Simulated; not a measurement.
Stepwise reaction of `C=NB(F)F` with hydrogen, as a gas-phase model of exchange steps in deposition or etching. ΔE in kJ/mol; ΔG adds harmonic PBE0-D4 terms to CCSD(T)/CBS, at 1 bar.

Program: an electronic-structure code. Geometries: PBE0-D4/def2-TZVP. ΔE: electronic, gas phase. CCSD(T)/CBS is the MP2 limit (def2-TZVPP, def2-QZVPP) plus CCSD(T) − MP2 in def2-TZVPP, frozen cores. This one scheme is used for every species. Functionals use def2-TZVPP. B3LYP here is the variant with VWN-RPA as its local correlation; programs differ in this. One conformer a species, not always the lowest.

```
step                         reaction  PBE-D4  B3LYP-D4  ωB97M-V  CCSD(T)/CBS  ΔG(400 K)
   1  `C=NB(F)F` + H₂ → `C=NBF` + H–F   107.8     114.4    116.8        110.7      110.0
   2      `C=NBF` + H₂ → `BN=C` + H–F    89.3      97.2     98.5         91.2       99.8
```

Problem. By hand: ΔE of the 2 steps together at CCSD(T)/CBS.

Solution. (110.7) + (91.2) = 201.9 kJ/mol, or 101.0 kJ/mol a step.

In ΔE each step is lower than the one before. All are uphill at CCSD(T)/CBS. ΔG lies between 99.8 and 110.0 kJ/mol a step. PBE-D4 differs from CCSD(T)/CBS by -2.9 to -1.9 kJ/mol a step. Isolated molecules leave out the surface, adducts and barriers. Largest T1 diagnostic: 0.016.

Wall-clock times of runs on species here (2 to 7 atoms): CCSD(T)/def2-QZVPP single point (2 runs), 0.15 to 0.75 s each; PBE0-D4/def2-TZVP vibrational analysis (5 runs), 0.15 to 74 s each. They ran on 2 threads of Arm Neoverse V1 or Arm Neoverse V2 (where recorded). Some hosts were shared, and the program was a development build.
